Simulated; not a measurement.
`C#C[SiH]Cl` radical, 6 atoms. Total charge 0; spin multiplicity 2. All runs use 2 threads of a server CPU on a shared host. Correlated methods freeze the cores. Open-shell runs search over several starts.

(1) Give the basis size and wall time and peak host memory of each of these runs. UKS ωB97M-V/def2-QZVPP energy; UKS PBE0-D4/def2-TZVP relaxation (7 steps); UKS BLYP-D4/def2-TZVPP energy; UKS ωB97M-V/def2-SVP energy; UKS PBE0-D4/def2-SVP energy; UKS SPW92/def2-TZVPP energy; UKS B2PLYP (frozen core)/def2-TZVPP energy; direct RPA on PBE orbitals/def2-TZVPP energy; UHF-MP2/def2-QZVPP energy; UKS PBE0-D4/def2-QZVPP energy; UHF-CCSD(T)/def2-SVP energy; UKS PBE0-D4/def2-TZVP frequencies. (Best estimate.)

## Answers

(1) The program gave: Other jobs shared the machine, so times are rough.

| level | job | functions | wall time | peak host memory (GiB) |
| --- | --- | --- | --- | --- |
| UKS SPW92/def2-TZVPP | energy | 174 | 2.5 s | 0.21 |
| UKS PBE0-D4/def2-SVP | energy | 74 | 3.4 s | 0.17 |
| UKS BLYP-D4/def2-TZVPP | energy | 174 | 6 s | 0.22 |
| UHF-CCSD(T)/def2-SVP | energy | 74 | 9.5 s | 0.32 |
| direct RPA on PBE orbitals/def2-TZVPP | energy | 174 | 12 s | 0.43 |
| UKS B2PLYP (frozen core)/def2-TZVPP | energy | 174 | 12 s | 0.43 |
| UKS ωB97M-V/def2-SVP | energy | 74 | 14 s | 0.31 |
| UKS PBE0-D4/def2-QZVPP | energy | 314 | 23 s | 1 |
| UKS ωB97M-V/def2-QZVPP | energy | 314 | 55 s | 1.3 |
| UKS PBE0-D4/def2-TZVP | relaxation (7 steps) | 148 | 58 s | 0.38 |
| UHF-MP2/def2-QZVPP | energy | 314 | 67 s | 1.1 |
| UKS PBE0-D4/def2-TZVP | frequencies | 148 | 2.8 min | 0.38 |
